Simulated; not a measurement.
Consider the formal exchange of groups at a Zn–B bond: `C#C[BH][ZnH]` + `CO[CH2][GaH2]` → `CO[CH2][GaH][ZnH]` + `BC#C`.

Program: an electronic-structure code. Geometries: PBE0-D4/def2-TZVP. ΔE: electronic, gas phase. CCSD(T)/CBS adds triple-zeta CCSD(T) − MP2 to the extrapolated MP2 energy (def2 sets, frozen cores). DFT in def2-TZVPP. B3LYP here is the variant with VWN-RPA as its local correlation; programs differ in this. For Ga outer-core shells are correlated without core-valence functions, which leaves a few kJ/mol of doubt a bond. Scalar relativity is left out up to krypton. Each species was taken in one conformer, which may not be the lowest.

```csv
level,ΔE (kJ/mol),difference from CCSD(T)/CBS
PBE-D4,-60.7,2.5
r2SCAN-D4,-58.7,4.5
CAM-B3LYP-D4,-58.4,4.8
ωB97X-V,-55.6,7.6
r2SCAN,-58.2,5.0
PBE0,-59.1,4.1
B3LYP,-60.8,2.4
r2SCANh,-58.8,4.4
BHLYP,-62.2,1.0
LC-ωPBE,-49.6,13.6
MP2/def2-SVP,-55.2,8.0
CCSD/def2-SVP,-56.3,6.9
MP2/def2-TZVPP,-57.3,5.9
SCS-MP2/def2-TZVPP,-57.7,5.5
CCSD(T)/def2-TZVPP,-57.8,5.4
MP2/def2-QZVPP,-60.0,3.2
CCSD(T)/CBS,-63.2,0
```

Largest T1 diagnostic among the species: 0.016.

Leaving LDA and LC-ωPBE aside and taking each functional with its dispersion term where it has one, the values, not all of them listed here, spread over 14.8 kJ/mol, from BHLYP-D4 to B97M-V. At CCSD(T), def2-SVP lies +7.1 kJ/mol from the extrapolated value and def2-TZVPP +5.4 kJ/mol. In def2-TZVPP, CCSD(T) changes the Hartree–Fock value by +5.1 kJ/mol (the triples alone add +0.6 kJ/mol) and MP2 changes it by +5.5 kJ/mol.

CCSD(T)/CBS has its own doubt, a few kJ/mol and more with outer-core shells, so smaller differences from it don't rank the levels.

Wall-clock times of runs on species here (6 to 12 atoms): PBE0-D4/def2-TZVPP single point (4 runs), 1.4 to 3.2 s each on 2 to 4 threads, plus one NVIDIA H100 GPU for one of the runs; MP2/def2-QZVPP single point (2 runs), 24 s to 19 min each on 2 to 4 threads. They ran on various AMD EPYC and Arm Neoverse processors (where recorded). Some hosts and some GPUs were shared, and the program was a development build.
